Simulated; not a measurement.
Values are calculated unless marked as measured or tabulated.
Polarisability of neutral protactinium, [Rn] 5f2 6d1 7s2, at imaginary frequency. Code: a radial shooting solver on a logarithmic mesh with Libxc functionals. Model: scalar-relativistic Kohn-Sham, LB94 model potential, spin-polarised, spherical densities, finite nucleus; open shells are filled with parallel spins first (spin-orbit coupling, left out, can overturn this in heavy ions); Fermi nuclear charge, rms radius 5.6995 fm. Response by self-consistent Sternheimer equations with the Hartree and adiabatic LDA kernel, the relativistic mass of each level held fixed and spin-orbit coupling left out.

| w (hartree) | alpha1(iw) (bohr^3) |
|---|---|
| 0.00266 | 121.8 |
| 0.0143 | 120.7 |
| 0.0360 | 115.2 |
| 0.0697 | 101.0 |
| 0.118 | 78.57 |
| 0.186 | 54.67 |
| 0.280 | 35.63 |
| 0.413 | 22.78 |
| 0.605 | 14.56 |
| 0.892 | 9.167 |
| 1.35 | 5.472 |
| 2.12 | 2.973 |
| 3.59 | 1.404 |
| 6.94 | 0.5128 |
| 17.5 | 0.1144 |

Static values: alpha1 = 121.9 bohr^3 (18.06 angstrom^3; uncoupled 231.0). C6 = 1949, triple-dipole C9 = 165700 atomic units. One-pole (London) frequency 4 C6 / (3 alpha1^2) = 0.175 hartree, against 0.221 for minus the highest occupied eigenvalue. Recommended static value: 154 bohr^3 (Schwerdtfeger and Nagle, 2023 table).

Time and hardware: the run behind this needed 2.7 s of wall time on one thread (processor not recorded).
